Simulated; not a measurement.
Cm LXX, 27 electrons, occupied as [Ar] 3d9.

Calculated with a radial shooting solver on a logarithmic mesh with Libxc functionals: non-relativistic Kohn-Sham, PBE, spin-polarised, spherical densities, point nucleus; open shells are filled with parallel spins first (spin-orbit coupling, left out, can overturn this in heavy ions); relativity is left out, which matters for an element this heavy.

Energy parts (hartree):
total: -23904.3170
kinetic: 23902.7627
electron-nucleus: -50850.4168
Hartree: 3329.3881
exchange-correlation: -286.0509

Orbitals (lengths in bohr, moments of r in powers of bohr; r(max) is where P^2 peaks; r(90%) holds 90 % of the orbital's charge):
| orbital | occ. | eigenvalue (hartree) | r(90%) | r(max) | <r^4> | <r^2> |
|---|---|---|---|---|---|---|
| 1s up | 1 | -4204.410 | 0.0280 | 0.01046 | 2.758e-07 | 0.0003311 |
| 1s down | 1 | -4204.406 | 0.0280 | 0.01046 | 2.758e-07 | 0.0003311 |
| 2s up | 1 | -872.7820 | 0.100 | 0.05641 | 0.00004212 | 0.005032 |
| 2s down | 1 | -872.5362 | 0.100 | 0.05641 | 0.00004211 | 0.005030 |
| 2p up | 3 | -851.8690 | 0.0889 | 0.04362 | 0.00002599 | 0.003687 |
| 2p down | 3 | -851.6905 | 0.0889 | 0.04362 | 0.00002597 | 0.003686 |
| 3s up | 1 | -335.2350 | 0.229 | 0.1497 | 0.001176 | 0.02844 |
| 3s down | 1 | -335.0368 | 0.229 | 0.1497 | 0.001177 | 0.02846 |
| 3p up | 3 | -325.6130 | 0.221 | 0.1399 | 0.001000 | 0.02572 |
| 3p down | 3 | -325.3951 | 0.221 | 0.1399 | 0.001001 | 0.02574 |
| 3d up | 5 | -308.3816 | 0.196 | 0.1083 | 0.0006103 | 0.01915 |
| 3d down | 4 | -308.0906 | 0.197 | 0.1084 | 0.0006116 | 0.01917 |

The highest occupied level is 3d down at -8383.6 eV. Spin moment in Bohr magnetons: 1. The density falls to 0.001 e/bohr^3 at r = 0.50 bohr. For comparison, the ionisation energy in NIST's Atomic Spectra Database is 8440 eV (theoretical). In exact Kohn-Sham theory the highest level is minus the ionisation energy, but local and semilocal functionals leave it too shallow, through self-interaction and a potential that decays too fast; potentials with the right tail come closer. Summed over all electrons, <r^2> = 0.4165 bohr^2, which gives a Langevin (diamagnetic) susceptibility term of -0.33 x 10^-6 cm^3/mol. The electron density at the nucleus is 6.36e+05 e/bohr^3. The spin density at the nucleus is -4.67 e/bohr^3 (1s -1.00, 2s -11.63, 3s 7.96).

Time and hardware: the run behind this took 0.1 s (wall time) on one thread (processor not recorded).
